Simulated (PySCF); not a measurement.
Input for PySCF:
```python
from pyscf import gto, scf

mol = gto.Mole()
mol.atom = '''
    Ge   -1.17547558    0.12031447   -0.01616232
    Ge    1.17547558   -0.12031447    0.01616232
    H    -1.83910444   -0.70892524   -1.07255537
    H    -1.62122062    1.52722241   -0.27292961
    H    -1.82715328   -0.27710333    1.27278427
    H     1.62480881   -1.45976226    0.51414555
    H     1.85937790    0.88294663    0.89351790
    H     1.80329164    0.03562178   -1.33496274
'''
mol.basis = 'aug-cc-pvdz'
mol.verbose = 4
mol.build()

mf = scf.RHF(mol)
mf = mf.density_fit(auxbasis='def2-universal-jkfit')
mf.kernel()
```

What total energy does PySCF with DF-HF/aug-cc-pVDZ give?

-4154.144756 Ha

Estimate the dipole moment that DF-HF/aug-cc-pVDZ returns for this input.

0.00 D

Give the Mulliken (on the basis functions themselves) charges in atom order at the level DF-HF/aug-cc-pVDZ.

Ge1 0.10, Ge2 0.10, H3 -0.03, H4 -0.03, H5 -0.03, H6 -0.03, H7 -0.03, H8 -0.03

Predict the HOMO energy from DF-HF/aug-cc-pVDZ.

-11.15 eV

Give the nuclear repulsion energy at the level DF-HF/aug-cc-pVDZ.

330.7972 Eh

What is the computed number of basis functions (DF-HF/aug-cc-pVDZ)?

126
